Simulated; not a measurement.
Program: an electronic-structure code.

Input file:

```yaml
accuracy: low
crystal:
  lattice:
    - [7.398, 0.0, 0.0]
    - [-3.699, 6.406856, 0.0]
    - [0.0, 0.0, 11.0]
  atoms:
    - { symbol: C, position: [-0.00316048, -0.00141838, 0.09277676] }
    - { symbol: C, position: [0.21266733, 0.10749712, 0.09188818] }
    - { symbol: C, position: [-0.00789536, 0.32627751, 0.09197805] }
    - { symbol: C, position: [0.21254555, 0.44495194, 0.09608268] }
    - { symbol: C, position: [-0.00247861, 0.6633596, 0.07577974] }
    - { symbol: C, position: [0.22089117, 0.78004581, 0.10270443] }
    - { symbol: C, position: [0.32838646, -0.00177638, 0.09814197] }
    - { symbol: C, position: [0.54938331, 0.10361319, 0.10317718] }
    - { symbol: C, position: [0.32710895, 0.32818955, 0.09023638] }
    - { symbol: C, position: [0.55668429, 0.44842292, 0.0901941] }
    - { symbol: C, position: [0.33142055, 0.66427638, 0.10123748] }
    - { symbol: C, position: [0.55279698, 0.77313723, 0.0900844] }
    - { symbol: C, position: [0.66540313, -0.0022718, 0.09187738] }
    - { symbol: C, position: [0.87726733, 0.10559775, 0.1008024] }
    - { symbol: C, position: [0.65867919, 0.32296902, 0.0843366] }
    - { symbol: C, position: [0.88430194, 0.44546576, 0.08623136] }
    - { symbol: C, position: [0.6669286, 0.66650045, 0.08475226] }
    - { symbol: C, position: [0.88806017, 0.77773971, 0.0873359] }
    - { symbol: Co, position: [0.4595654, 0.54571982, 0.22437206], spin: 1.0 }
magnetization:
  spin_polarized: true
basis:
  ecutwfc: 420.0
kpoints:
  mp_grid: { grid: [2, 2, 1] }
hamiltonian:
  xc: pbe
scf:
  occupations: { method: fermi_dirac, width: 0.02 }
  lower_state_search: "off"
  max_iter: 64
md:
  timestep: 50.0
  n_steps: 25
  ensemble: nvt_langevin
  temperature: 1050.0
  initial_velocities: maxwell_boltzmann
  seed: 322141
  friction: 0.02
```

Run as:

```bash
$ dft run input.yaml --threads 2 --pin off --max-ram 5120MiB --backend cpu --events-out ev --progress --plain --runs-dir out
```

Q: What happens when this is run, and what is wrong with the input?

A: The time step is many times too long. The program accepted the input, but its numbers aren't properties of this system. The calculation hadn't finished when its time ran out.

```
md step     0: t =     0.00 fs  T =   994.7 K  F+E_penalty+E_count = -9637.92615639 eV  E_kin = 2.443014 eV  (50 SCF iters)
md step     1: t =    50.00 fs  T = 2969840.2 K  F+E_penalty+E_count = -9564.66551132 eV  E_kin = 7293.749221 eV  (29 SCF iters)
md step     2: t =   100.00 fs  T = 10854819.7 K  F+E_penalty+E_count = -9527.51541633 eV  E_kin = 26658.785776 eV  (43 SCF iters)
Error: SIGTERM received: cancelled by the caller after 33 completed SCF iterations
```

The PBE dynamics run behind this (19 atoms in its input) was stopped at its time limit after 4 min of wall time on 2 threads of Intel Xeon 6975P-C (Granite Rapids), with a peak memory of 1.2 GiB. The host was shared, and the program was a development build.
